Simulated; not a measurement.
A nudged elastic band was laid between two geometries of CH4NNaSi (8 atoms, charge 0, multiplicity 1).

Computed with RKS PBE/def2-SVP.

| Property | Result |
| --- | --- |
| movable images | 9 |
| climbing image | yes |
| spring | 5.0 eV/Å² |
| optimiser | quadratic models (default) |
| start path | through a guess of the saddle point |
| force threshold | 0.05 eV/Å |
| iteration limit | 60 |
| end points | relaxed |

First end point:

```xyz
8
Properties=species:S:1:pos:R:3
N -0.887 1.761 0.091
C -0.056 0.919 -0.422
Si 0.458 -0.824 0.199
Na -0.790 -2.829 -1.267
H -1.245 1.385 0.994
H 0.392 1.229 -1.402
H 1.978 -0.849 0.115
H 0.151 -0.793 1.691
```

Last end point:

```xyz
8
Properties=species:S:1:pos:R:3
N -0.210 1.917 -0.424
C -0.640 0.786 0.022
Si 0.313 -0.857 0.309
Na -0.201 -2.693 -1.715
H 0.819 1.858 -0.573
H -1.743 0.739 0.218
H 1.765 -0.422 0.468
H -0.105 -1.328 1.695
```

(1) What changes between the two ends?

(2) What energy profile does the band end with?

(3) What is the geometry of the highest image?

(4) What are the harmonic wavenumbers there?

## Answers

(1) No bond is made or broken. The dihedral N1–C2–Si3–H7 goes from -133 to 23°. The two ends are copies of one structure, up to a mirror image or an exchange of like atoms.

(2) The forces met the threshold. The highest image is number 5 of 0 to 10, 12.8 kJ/mol above the ends, which have the same energy within 2 meV. A vibrational analysis at the climbing image gives one clearly imaginary mode, 132i cm⁻¹: a first-order saddle point.

| image | path coordinate (Å) | energy (kJ/mol) | dihedral N1–C2–Si3–H7 (°) |
| --- | --- | --- | --- |
| 0 | 0.00 | 0.0 | -133 |
| 1 | 0.50 | 0.9 | -119 |
| 2 | 0.99 | 3.6 | -104 |
| 3 | 1.49 | 7.6 | -87 |
| 4 | 1.98 | 11.3 | -69 |
| 5 | 2.48 | 12.8 | -52 |
| 6 | 2.97 | 11.3 | -35 |
| 7 | 3.47 | 7.5 | -18 |
| 8 | 3.96 | 3.6 | -3 |
| 9 | 4.46 | 0.9 | 11 |
| 10 | 4.95 | 0.0 | 23 |

(3) 
```xyz
8
Properties=species:S:1:pos:R:3
N -0.456 1.937 0.219
C -0.470 0.836 -0.441
Si 0.312 -0.867 0.113
Na 0.113 -3.084 -1.553
H 0.046 1.802 1.121
H -0.994 0.882 -1.430
H 1.739 -0.455 0.468
H -0.290 -1.052 1.504
```

(4) 132i, 75, 176, 228, 335, 544, 592, 714, 739, 882, 1123, 1164, 1338, 1624, 2039, 2044, 2909, 3270 cm⁻¹.

Run time: 2.9 min on 1 thread of Intel(R) Xeon(R) Platinum 8488C (Sapphire Rapids) (shared host), peak memory 0.26 GiB.
